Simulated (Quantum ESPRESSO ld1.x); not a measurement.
Charge is removed step by step from the 6p (averaged over the sub-levels emptied) level of Fm+, starting from [Rn] 5f12 7s1. Calculated with ld1.x of Quantum ESPRESSO 7.5: Dirac Kohn-Sham, LDA (Slater exchange, VWN5 correlation), spin-unpolarised, spherical densities, point nucleus; open shells are shared between the two j in proportion to 2j + 1.

removed (e),E - E(0) (eV),eigenvalue (eV),E minus straight line (eV)
0,0.000,-33.738,0.000
0.25,8.788,-36.582,-1.097
0.5,18.297,-39.498,-1.473
0.75,28.543,-42.478,-1.113
1,39.541,-45.517,0.000

Removing the whole electron costs 39.541 eV by Delta-SCF, against 33.738 eV from minus the eigenvalue at the starting occupation. Slater's transition state (half an electron removed) gives 39.498 eV. Integrating minus the eigenvalue over the occupation (Janak's theorem) gives 39.541 eV. The mean slope of the eigenvalue, de/dn, is 11.8 eV per electron.

Run times: 5 timed runs behind this took 1.9 to 2.1 s of wall time each (median 2 s), on one thread (processor not recorded).
